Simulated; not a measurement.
Relaxation of ZrCp(SMe)3 (C₈H₁₄S₃Zr) with RKS PBE-D4/def2-SVP.

```sh
$ dft run in.yaml --threads 2 --pin off --events-out ev --progress --plain --max-ram 22528MiB --backend cuda --devices 0, --max-vram 18GiB
```

```yaml
crystal:
  periodic: [false, false, false]
  atoms:
    - {symbol: Zr, position_ang: [0.018930, -0.017720, -0.213580]}
    - {symbol: C, position_ang: [-0.420690, 1.118620, 1.934580]}
    - {symbol: C, position_ang: [0.939820, 0.727570, 1.947160]}
    - {symbol: C, position_ang: [0.990040, -0.688480, 1.956400]}
    - {symbol: C, position_ang: [-0.339240, -1.171810, 1.948080]}
    - {symbol: C, position_ang: [-1.211430, -0.056500, 1.928570]}
    - {symbol: H, position_ang: [-0.789200, 2.135550, 2.026520]}
    - {symbol: H, position_ang: [1.791860, 1.389100, 2.067120]}
    - {symbol: H, position_ang: [1.888960, -1.286940, 2.065590]}
    - {symbol: H, position_ang: [-0.645600, -2.207180, 2.056100]}
    - {symbol: H, position_ang: [-2.290840, -0.102770, 2.031360]}
    - {symbol: S, position_ang: [2.248060, -0.078580, -1.247440]}
    - {symbol: C, position_ang: [2.345430, 1.737480, -1.447480]}
    - {symbol: H, position_ang: [1.717430, 2.039610, -2.288240]}
    - {symbol: H, position_ang: [3.383200, 1.996150, -1.652390]}
    - {symbol: H, position_ang: [2.011800, 2.234700, -0.528840]}
    - {symbol: S, position_ang: [-1.011320, 1.897010, -1.353130]}
    - {symbol: C, position_ang: [-2.715690, 1.249630, -1.204620]}
    - {symbol: H, position_ang: [-2.773790, 0.257870, -1.663680]}
    - {symbol: H, position_ang: [-3.376800, 1.935220, -1.732770]}
    - {symbol: H, position_ang: [-3.002800, 1.209610, -0.150120]}
    - {symbol: S, position_ang: [-1.123750, -1.898280, -1.301760]}
    - {symbol: C, position_ang: [0.376240, -2.947120, -1.292690]}
    - {symbol: H, position_ang: [1.096330, -2.552590, -2.014300]}
    - {symbol: H, position_ang: [0.079780, -3.954180, -1.583370]}
    - {symbol: H, position_ang: [0.813260, -2.965970, -0.287080]}
basis:
  gaussian: {orbitals: def2-SVP}
hamiltonian: {xc: pbe, dispersion: d4}
scf: {lower_state_search: "off"}
output: {orbitals: {seedname: orbitals}}
relax: {f_tol: 0.03, max_steps: 70}
```

Run time 37 s (2 threads of AMD EPYC 7R13 on a shared host and a share (18 GiB) of an NVIDIA H100 80GB HBM3), peak host memory 0.97 GiB.

Positions (Å) and forces (eV/Å) at steps 1, 2, 3, 4, 6, 7, 8, 9, 10, 11, 12 of 18:

```xyz
26
step=1 energy=-42274.4307 eV
Zr    0.019   -0.018   -0.214    0.149    0.002   -1.526
C    -0.421    1.119    1.935   -0.121    0.221    0.492
C     0.940    0.728    1.947    0.095    0.122    0.465
C     0.990   -0.688    1.956    0.057   -0.147    0.522
C    -0.339   -1.172    1.948    0.029   -0.246    0.426
C    -1.211   -0.057    1.929   -0.113    0.101    0.482
H    -0.789    2.136    2.027   -0.145    0.380   -0.182
H     1.792    1.389    2.067    0.365    0.282   -0.233
H     1.889   -1.287    2.066    0.365   -0.237   -0.196
H    -0.646   -2.207    2.056   -0.115   -0.422   -0.204
H    -2.291   -0.103    2.031   -0.462   -0.012   -0.238
S     2.248   -0.079   -1.247    0.078   -0.437    0.081
C     2.345    1.737   -1.447   -0.186   -0.382    0.028
H     1.717    2.040   -2.288   -0.258    0.277   -0.345
H     3.383    1.996   -1.652    0.571    0.221   -0.008
H     2.012    2.235   -0.529   -0.036    0.403    0.283
S    -1.011    1.897   -1.353    0.259    0.245    0.095
C    -2.716    1.250   -1.205    0.415    0.012    0.019
H    -2.774    0.258   -1.664   -0.219   -0.393   -0.170
H    -3.377    1.935   -1.733   -0.418    0.344   -0.263
H    -3.003    1.210   -0.150   -0.300   -0.058    0.405
S    -1.124   -1.898   -1.302   -0.376    0.094    0.092
C     0.376   -2.947   -1.293   -0.242    0.339   -0.042
H     1.096   -2.553   -2.014    0.410    0.063   -0.263
H     0.080   -3.954   -1.583   -0.103   -0.595   -0.053
H     0.813   -2.966   -0.287    0.301   -0.178    0.334
26
step=2 energy=-42274.6511 eV
Zr    0.046   -0.016   -0.263   -0.088    0.011    0.645
C    -0.421    1.129    2.019   -0.175    0.431   -0.301
C     0.946    0.738    2.027    0.475    0.421   -0.224
C     0.999   -0.685    2.047    0.421   -0.356   -0.381
C    -0.333   -1.175    2.020   -0.115   -0.571   -0.247
C    -1.210   -0.054    2.000   -0.647    0.007   -0.279
H    -0.800    2.165    1.957    0.084   -0.246    0.111
H     1.820    1.418    1.971   -0.270   -0.214    0.155
H     1.920   -1.295    1.996   -0.214    0.153    0.134
H    -0.643   -2.236    1.956    0.099    0.331    0.140
H    -2.316   -0.105    1.917    0.381    0.028    0.144
S     2.313   -0.038   -1.226   -0.131   -0.118    0.060
C     2.433    1.786   -1.448   -0.098   -0.025   -0.037
H     1.844    2.107   -2.325   -0.023    0.056   -0.068
H     3.494    2.039   -1.605    0.142    0.051    0.011
H     2.075    2.333   -0.553    0.001    0.077    0.066
S    -1.104    1.935   -1.253    0.114   -0.136    0.022
C    -2.838    1.312   -1.200    0.096   -0.063    0.064
H    -2.927    0.333   -1.706   -0.025   -0.063   -0.028
H    -3.471    2.041   -1.730   -0.078    0.115   -0.064
H    -3.194    1.229   -0.155   -0.041    0.003    0.033
S    -1.094   -1.984   -1.228    0.019    0.190    0.049
C     0.394   -3.069   -1.294    0.038    0.107    0.021
H     1.099   -2.717   -2.069    0.047   -0.012   -0.037
H     0.057   -4.090   -1.542   -0.036   -0.131   -0.003
H     0.912   -3.102   -0.314    0.022   -0.045    0.014
26
step=3 energy=-42274.7070 eV
Zr    0.037   -0.013   -0.246    0.005    0.002   -0.008
C    -0.418    1.128    1.979   -0.032    0.141    0.088
C     0.953    0.738    1.993    0.139    0.173   -0.007
C     1.008   -0.689    1.995    0.102   -0.137    0.064
C    -0.327   -1.181    1.982   -0.021   -0.183    0.028
C    -1.209   -0.058    1.965   -0.209   -0.005    0.021
H    -0.798    2.160    1.978    0.035   -0.106   -0.019
H     1.821    1.416    2.011   -0.118   -0.099   -0.040
H     1.927   -1.295    2.007   -0.092    0.069   -0.024
H    -0.635   -2.238    1.986    0.046    0.135   -0.029
H    -2.310   -0.109    1.952    0.150    0.015   -0.033
S     2.293   -0.016   -1.217    0.013   -0.046   -0.016
C     2.443    1.809   -1.444   -0.009    0.021   -0.023
H     1.887    2.137   -2.343   -0.003    0.001    0.003
H     3.516    2.046   -1.568    0.025    0.013    0.015
H     2.068    2.368   -0.562   -0.001    0.023    0.008
S    -1.111    1.910   -1.257   -0.011    0.002   -0.021
C    -2.855    1.317   -1.200    0.027   -0.009    0.011
H    -2.963    0.333   -1.697   -0.006   -0.014    0.000
H    -3.476    2.055   -1.741   -0.018    0.035   -0.018
H    -3.219    1.253   -0.156   -0.015   -0.003    0.011
S    -1.075   -1.976   -1.222   -0.012   -0.002   -0.018
C     0.393   -3.091   -1.288    0.002    0.014    0.003
H     1.103   -2.761   -2.070    0.007    0.005   -0.003
H     0.033   -4.109   -1.526   -0.014   -0.034    0.002
H     0.916   -3.133   -0.311    0.009   -0.010    0.005
26
step=4 energy=-42274.7109 eV
Zr    0.039   -0.013   -0.242    0.007    0.010   -0.031
C    -0.416    1.126    1.989   -0.008    0.037   -0.005
C     0.956    0.738    1.993    0.042    0.069    0.025
C     1.012   -0.690    2.000    0.021   -0.059    0.001
C    -0.323   -1.183    1.985    0.012   -0.062    0.006
C    -1.206   -0.061    1.969   -0.073    0.008    0.023
H    -0.796    2.156    1.982    0.008   -0.031   -0.007
H     1.822    1.415    1.995   -0.039   -0.037   -0.002
H     1.930   -1.294    2.000   -0.027    0.024   -0.007
H    -0.629   -2.238    1.976    0.016    0.043   -0.003
H    -2.304   -0.111    1.943    0.048    0.008   -0.002
S     2.293   -0.008   -1.219    0.004   -0.020   -0.014
C     2.446    1.819   -1.442    0.013    0.024   -0.006
H     1.914    2.147   -2.356    0.001   -0.011    0.016
H     3.523    2.059   -1.536   -0.007    0.003    0.011
H     2.048    2.379   -0.570   -0.003    0.007   -0.008
S    -1.116    1.903   -1.262   -0.014   -0.010   -0.004
C    -2.865    1.322   -1.202    0.009    0.005    0.004
H    -2.980    0.336   -1.695    0.002   -0.002    0.003
H    -3.479    2.064   -1.746   -0.004    0.010   -0.004
H    -3.230    1.265   -0.157   -0.004    0.000    0.003
S    -1.070   -1.977   -1.222    0.005   -0.004   -0.011
C     0.390   -3.104   -1.285   -0.006   -0.004    0.007
H     1.101   -2.784   -2.072   -0.002    0.005    0.002
H     0.021   -4.122   -1.516   -0.004   -0.008    0.001
H     0.917   -3.145   -0.310    0.003   -0.002    0.001
26
step=6 energy=-42274.7183 eV
Zr    0.055   -0.029   -0.304    0.028    0.002   -0.011
C    -0.409    1.114    1.930   -0.013   -0.074    0.004
C     0.964    0.730    1.939   -0.035   -0.115   -0.029
C     1.025   -0.700    1.946   -0.017    0.109    0.000
C    -0.308   -1.197    1.929   -0.025    0.086   -0.015
C    -1.196   -0.076    1.915    0.095    0.007   -0.020
H    -0.791    2.140    1.916   -0.020    0.045    0.005
H     1.828    1.404    1.940    0.049    0.053    0.006
H     1.945   -1.295    1.948    0.029   -0.037   -0.003
H    -0.610   -2.249    1.922   -0.020   -0.067    0.000
H    -2.291   -0.128    1.890   -0.051   -0.006   -0.007
S     2.305    0.024   -1.291   -0.019    0.070    0.001
C     2.451    1.868   -1.395    0.075    0.060    0.028
H     2.044    2.219   -2.367    0.057   -0.012    0.145
H     3.529    2.139   -1.318   -0.226   -0.059   -0.010
H     1.908    2.383   -0.566    0.070   -0.070   -0.147
S    -1.139    1.853   -1.341   -0.097   -0.051    0.023
C    -2.917    1.390   -1.149    0.026   -0.037    0.014
H    -3.120    0.390   -1.586    0.018    0.082    0.040
H    -3.512    2.144   -1.699    0.005   -0.015    0.003
H    -3.230    1.405   -0.084    0.055    0.003   -0.056
S    -1.010   -2.008   -1.304    0.058   -0.017    0.008
C     0.408   -3.190   -1.228   -0.010    0.020    0.003
H     1.147   -2.951   -2.018   -0.024   -0.022    0.041
H     0.014   -4.213   -1.390    0.001    0.037   -0.001
H     0.911   -3.170   -0.237   -0.009    0.008   -0.024
26
step=7 energy=-42274.7232 eV
Zr    0.064   -0.035   -0.347    0.032    0.003   -0.016
C    -0.408    1.108    1.888   -0.030   -0.082    0.003
C     0.966    0.727    1.900   -0.030   -0.146   -0.022
C     1.029   -0.703    1.908   -0.008    0.136   -0.014
C    -0.303   -1.202    1.886   -0.036    0.094   -0.007
C    -1.193   -0.082    1.872    0.111    0.013   -0.026
H    -0.792    2.134    1.874   -0.020    0.051    0.005
H     1.829    1.401    1.904    0.053    0.061    0.008
H     1.950   -1.296    1.914    0.032   -0.044   -0.006
H    -0.604   -2.254    1.877   -0.023   -0.074    0.004
H    -2.287   -0.136    1.846   -0.060   -0.009   -0.011
S     2.309    0.037   -1.343   -0.018    0.137    0.001
C     2.451    1.888   -1.363    0.135    0.121    0.057
H     2.117    2.268   -2.357    0.077   -0.045    0.274
H     3.521    2.168   -1.191   -0.391   -0.112   -0.055
H     1.835    2.370   -0.560    0.149   -0.105   -0.258
S    -1.153    1.828   -1.391   -0.197   -0.086    0.045
C    -2.937    1.420   -1.108    0.064   -0.073    0.040
H    -3.185    0.411   -1.504    0.046    0.160    0.072
H    -3.534    2.174   -1.656    0.011   -0.018    0.003
H    -3.204    1.478   -0.030    0.079   -0.007   -0.127
S    -0.976   -2.020   -1.358    0.132   -0.068    0.013
C     0.418   -3.228   -1.188   -0.027    0.031   -0.002
H     1.181   -3.036   -1.972   -0.067   -0.027    0.093
H     0.010   -4.251   -1.316    0.005    0.077   -0.002
H     0.896   -3.171   -0.186   -0.019    0.011   -0.070
26
step=8 energy=-42274.7386 eV
Zr    0.073   -0.032   -0.382    0.023   -0.007   -0.055
C    -0.410    1.107    1.853   -0.040   -0.051   -0.018
C     0.965    0.727    1.868    0.001   -0.107   -0.002
C     1.029   -0.702    1.875    0.009    0.102   -0.006
C    -0.303   -1.203    1.847   -0.035    0.055   -0.024
C    -1.193   -0.084    1.831    0.071    0.014    0.012
H    -0.795    2.132    1.843   -0.011    0.032   -0.001
H     1.828    1.403    1.879    0.025    0.037    0.007
H     1.952   -1.295    1.883    0.016   -0.029   -0.004
H    -0.602   -2.257    1.837   -0.013   -0.040    0.001
H    -2.288   -0.140    1.799   -0.032   -0.007   -0.006
S     2.308    0.049   -1.395   -0.015    0.157    0.000
C     2.453    1.898   -1.338    0.148    0.087    0.049
H     2.176    2.317   -2.333    0.050   -0.065    0.259
H     3.510    2.172   -1.095   -0.336   -0.096   -0.066
H     1.792    2.353   -0.556    0.124   -0.068   -0.218
S    -1.171    1.803   -1.439   -0.217   -0.096    0.058
C    -2.949    1.435   -1.068    0.091   -0.051    0.056
H    -3.229    0.419   -1.422    0.050    0.155    0.068
H    -3.557    2.182   -1.614    0.007   -0.014    0.006
H    -3.165    1.531    0.019    0.059   -0.012   -0.146
S    -0.940   -2.022   -1.407    0.164   -0.089    0.015
C     0.425   -3.251   -1.156   -0.055    0.032    0.002
H     1.213   -3.101   -1.924   -0.080   -0.017    0.098
H     0.000   -4.270   -1.261    0.011    0.071   -0.005
H     0.877   -3.170   -0.143   -0.014    0.007   -0.079
26
step=9 energy=-42274.7715 eV
Zr    0.095   -0.037   -0.454   -0.048    0.007    0.047
C    -0.412    1.102    1.780   -0.023   -0.006    0.002
C     0.964    0.724    1.807    0.033   -0.016    0.003
C     1.030   -0.703    1.812    0.026    0.027   -0.041
C    -0.302   -1.206    1.768   -0.033   -0.011    0.009
C    -1.193   -0.089    1.755   -0.008   -0.003   -0.032
H    -0.800    2.128    1.772    0.006   -0.004   -0.002
H     1.825    1.405    1.833   -0.017   -0.007   -0.001
H     1.953   -1.297    1.828   -0.006   -0.003   -0.004
H    -0.600   -2.261    1.755    0.003    0.012    0.007
H    -2.288   -0.148    1.715    0.011   -0.001   -0.005
S     2.317    0.102   -1.475    0.019    0.221   -0.028
C     2.477    1.942   -1.288    0.120    0.072   -0.008
H     2.289    2.420   -2.278    0.037   -0.100    0.270
H     3.508    2.195   -0.941   -0.267   -0.098   -0.081
H     1.751    2.360   -0.549    0.102   -0.036   -0.167
S    -1.229    1.740   -1.507   -0.312   -0.113    0.055
C    -2.994    1.476   -0.991    0.171   -0.085    0.132
H    -3.337    0.451   -1.260    0.095    0.211    0.085
H    -3.610    2.212   -1.543    0.010    0.007    0.012
H    -3.125    1.646    0.105    0.049   -0.040   -0.269
S    -0.846   -2.044   -1.500    0.265   -0.202    0.048
C     0.440   -3.326   -1.092   -0.056    0.091   -0.062
H     1.275   -3.257   -1.825   -0.161   -0.013    0.161
H    -0.028   -4.329   -1.164    0.009    0.078   -0.017
H     0.841   -3.204   -0.062   -0.023    0.013   -0.114
26
step=10 energy=-42274.8016 eV
Zr    0.088   -0.039   -0.479    0.057   -0.057   -0.369
C    -0.421    1.095    1.753    0.008    0.028   -0.055
C     0.956    0.717    1.780    0.032    0.014   -0.005
C     1.023   -0.709    1.776    0.001    0.014    0.049
C    -0.310   -1.211    1.738   -0.023   -0.022   -0.034
C    -1.201   -0.095    1.720   -0.029   -0.025    0.046
H    -0.807    2.122    1.746    0.003    0.004   -0.001
H     1.816    1.399    1.810   -0.016   -0.011   -0.004
H     1.945   -1.305    1.790   -0.008    0.001   -0.001
H    -0.609   -2.267    1.729    0.004    0.009   -0.008
H    -2.296   -0.154    1.675    0.009    0.003    0.010
S     2.255    0.194   -1.606   -0.079    0.336    0.079
C     2.491    2.009   -1.266    0.202    0.032    0.005
H     2.409    2.561   -2.235    0.019   -0.183    0.328
H     3.499    2.188   -0.815   -0.305   -0.084   -0.158
H     1.718    2.410   -0.569    0.097   -0.010   -0.146
S    -1.278    1.629   -1.655   -0.469   -0.163    0.356
C    -3.004    1.505   -0.942    0.242   -0.114    0.138
H    -3.423    0.482   -1.110    0.171    0.323    0.085
H    -3.632    2.238   -1.484   -0.001    0.009    0.017
H    -3.016    1.753    0.151    0.032   -0.096   -0.441
S    -0.727   -2.065   -1.596    0.357   -0.264    0.184
C     0.454   -3.406   -1.052   -0.111    0.145   -0.106
H     1.327   -3.418   -1.746   -0.213    0.004    0.181
H    -0.070   -4.382   -1.102    0.032    0.099   -0.028
H     0.813   -3.252   -0.012   -0.013    0.009   -0.121
26
step=11 energy=-42274.8549 eV
Zr    0.102   -0.073   -0.561   -0.108    0.056    0.195
C    -0.418    1.087    1.667    0.041   -0.006    0.004
C     0.958    0.709    1.704    0.000    0.034   -0.044
C     1.023   -0.717    1.717    0.003   -0.021   -0.077
C    -0.310   -1.220    1.672   -0.035    0.000    0.043
C    -1.200   -0.103    1.650   -0.003   -0.045   -0.060
H    -0.804    2.115    1.661    0.007   -0.006   -0.021
H     1.818    1.391    1.739   -0.012   -0.011   -0.014
H     1.944   -1.314    1.745   -0.003   -0.003   -0.010
H    -0.609   -2.275    1.676    0.002    0.010   -0.004
H    -2.296   -0.162    1.618    0.011    0.007   -0.019
S     2.244    0.305   -1.680    0.023    0.405    0.069
C     2.540    2.087   -1.217    0.163    0.030   -0.060
H     2.543    2.688   -2.163    0.022   -0.225    0.366
H     3.526    2.197   -0.696   -0.352   -0.085   -0.220
H     1.736    2.487   -0.557    0.134   -0.039   -0.143
S    -1.358    1.574   -1.634   -0.507   -0.070    0.174
C    -3.071    1.553   -0.879    0.371   -0.198    0.133
H    -3.519    0.534   -0.979    0.156    0.329    0.061
H    -3.689    2.276   -1.444    0.029    0.000    0.008
H    -3.041    1.858    0.199    0.009   -0.109   -0.380
S    -0.644   -2.142   -1.627    0.317   -0.338    0.130
C     0.465   -3.503   -0.989   -0.090    0.201   -0.160
H     1.357   -3.569   -1.653   -0.196   -0.009    0.166
H    -0.094   -4.461   -1.024    0.035    0.094   -0.026
H     0.796   -3.319    0.055   -0.019    0.001   -0.111
26
step=12 energy=-42274.9090 eV
Zr    0.057   -0.091   -0.602    0.087   -0.015    0.085
C    -0.431    1.078    1.613    0.056    0.002   -0.041
C     0.945    0.696    1.638   -0.025    0.019   -0.042
C     1.005   -0.731    1.657   -0.047   -0.022    0.013
C    -0.331   -1.230    1.640    0.024    0.015   -0.018
C    -1.217   -0.111    1.607    0.004   -0.019   -0.024
H    -0.813    2.106    1.596    0.003    0.003   -0.008
H     1.806    1.375    1.655   -0.013   -0.010   -0.008
H     1.925   -1.330    1.678   -0.009   -0.004   -0.011
H    -0.632   -2.284    1.654   -0.001    0.002   -0.008
H    -2.313   -0.165    1.577    0.004    0.005    0.009
S     2.159    0.446   -1.737    0.039    0.422    0.120
C     2.572    2.181   -1.180    0.117   -0.102   -0.093
H     2.679    2.812   -2.097    0.007   -0.224    0.287
H     3.534    2.184   -0.607   -0.330   -0.029   -0.216
H     1.762    2.618   -0.556    0.111   -0.053   -0.081
S    -1.427    1.496   -1.720   -0.433    0.000    0.300
C    -3.063    1.569   -0.820    0.314   -0.105   -0.066
H    -3.545    0.566   -0.831    0.076    0.213    0.026
H    -3.703    2.286   -1.369   -0.004   -0.020    0.040
H    -2.932    1.921    0.230   -0.026   -0.070   -0.267
S    -0.543   -2.206   -1.674    0.269   -0.293    0.146
C     0.474   -3.584   -0.939   -0.120    0.231   -0.148
H     1.384   -3.720   -1.563   -0.132    0.006    0.102
H    -0.129   -4.514   -0.958    0.033    0.055   -0.018
H     0.776   -3.369    0.106   -0.005   -0.009   -0.080
```

In the def2 sets Zr takes a core potential; there is no spin–orbit coupling. The relaxation made no stability test and no search for a lower SCF solution.
